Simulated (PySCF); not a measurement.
Series: (BN)n rings. Gas-phase values, no solvent. Each species was relaxed from one start; no search for lower structures was made at this level. Multiplicities of some members were assumed.

The numbers are results of PySCF 2.14.0 with PBE0-D3(BJ)/def2-SVP // CAM-B3LYP-D3(BJ)/def2-SVP, not measurements. All candidates: neutral, multiplicity 1. Excitations are Tamm–Dancoff values on a coarser integration grid. The basis has no diffuse functions, so Rydberg states are missing or too high.

* **S1 excitation (TDA)**: 5.05 eV
* **LUMO**: -1.55 eV
* **dipole moment**: 0.00 D

Q: Identify which member has these values.
A) cyclo-B11N11
B) cyclo-B9N9
C) cyclo-B12N12
D) cyclo-B6N6

A: C, cyclo-B12N12. The others give cyclo-B11N11: 5.21 eV, -1.31 eV, 0.00 D; cyclo-B9N9: 5.37 eV, -1.17 eV, 0.00 D; cyclo-B6N6: 5.08 eV, -1.35 eV, 0.00 D
